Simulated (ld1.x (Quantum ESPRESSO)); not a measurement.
## Tb (Z = 65): TM pseudisation with PBEsol, scalar-relativistic reference atom.

* Element: terbium (Tb)
* Generator: ld1.x (Quantum ESPRESSO) 7.5
* Type: norm-conserving Troullier–Martins (Kleinman–Bylander form)
* Functional: PBEsol
* Relativity: scalar-relativistic
* Frozen core: [Kr] 4d10
* Valence charge: 19
* Reference configuration: 4f9 5s2 5p6 5d0 6s1.5 6p0 (charge +0.5)
* Partial waves: 5p (bound): rc 2.10 bohr; 5d (bound, empty): rc 3.65 bohr; 4f (bound): rc 1.05 bohr; 5s (bound): rc 2.25 bohr
* Local potential: the s channel
* Core correction: a·sin(br)/r model core, default radius (core density twice the valence density)

Occupied shells without a wave of their own: 6s. They enter only through the test configuration that unscreens the potential, and ld1.x also counts them in the model core charge.

All-electron outer shells of the reference configuration (PBEsol, scalar-relativistic, ld1.x):

```tsv
shell	level (eV)	outermost node (bohr)	outermost maximum (bohr)
4p	-283.08	0.28	0.53
4d	-149.83	0.26	0.55
5s	-50.59	0.64	1.18
5p	-27.91	0.69	1.35
6s	-6.16	1.60	3.41
4f	-6.10	–	0.56
5d	-4.01	0.78	2.07
6p	-3.18	1.94	4.48
```

Task: Does the generator finish with these settings?

Result: No. ld1.x (Quantum ESPRESSO) 7.5 stopped with "run_pseudo: Errors in PS-KS equation": the pseudo-atom solver did not find the valence states with the expected number of nodes, which is the usual sign of a ghost state. Before that it printed "Warning: n=4, l=3 expected 0 nodes, found 1".

The calculation behind this lasted 0.58 s of wall time on one thread (processor not recorded).
